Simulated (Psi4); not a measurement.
Someone meant to run HF/3-21G (Psi4 1.11) on F₅Nb (SMILES [F][Nb]([F])([F])([F])[F]), singlet, geometry from GFN2-xTB (such geometries of metal compounds can be far from the true shape) (all electrons, no relativity).

The Psi4 input:
```
memory 2 GB

molecule mol {
0 1
Nb   -0.000000   -0.000000    0.000000
F     1.478714   -0.914668   -0.530257
F    -0.329884    0.246599    1.770522
F    -1.148830    0.668069   -1.240266
F    -0.928719   -1.524184    0.039250
F     0.928719    1.524184   -0.039250
}

set {
  basis 3-21g
  reference rhf
  scf_type pk
  scf_typ df
}

energy('scf')
print_variables()
```

It wrote (shortened):

```
Error: option SCF_TYP is not contained in the list of available options.

Error: option SCF_TYP is not contained in the list of available options.

Did you mean? SCF_TYPE SCS_TYPE

Did you mean? SCF_TYPE SCS_TYPE

Traceback (most recent call last):
  File "psi4", line 375, in <module>
  File "<string>", line 28, in <module>

RuntimeError:
Fatal Error: SCF_TYP is not a valid option.
The most recent 5 function calls were:

psi::PsiException::PsiException(std::__cxx11::basic_string<char, std::char_traits<char>, std::allocator<char> >, char const*, int)

Printing out the relevant lines from the Psithon --> Python processed input file:
    ""","mol")
    core.IO.set_default_namespace("mol")
    core.set_global_option("BASIS", "3-21g")
    core.set_global_option("REFERENCE", "rhf")
    core.set_global_option("SCF_TYPE", "pk")
--> core.set_global_option("SCF_TYP", "df")
    energy('scf')
    print_variables()

!----------------------------------------------------------------------------------!
!                                                                                  !
! Fatal Error: SCF_TYP is not a valid option.                                      !
! The most recent 5 function calls were:                                           !
! psi::PsiException::PsiException(std::__cxx11::basic_string<char,                 !
!     std::char_traits<char>, std::allocator<char> >, char const*, int)            !
!                                                                                  !
!----------------------------------------------------------------------------------!
```

Q: Find the mistake and give the fix.

A: An option was typed that Psi4 doesn't have. The program stops before any SCF cycle: `Fatal Error: SCF_TYP is not a valid option.`. Mend: drop it, or use the name from the manual with a value that fits.
```diff
   scf_type pk
-  scf_typ df
 }
```
The mended run converges to -4230.57591 Eh.
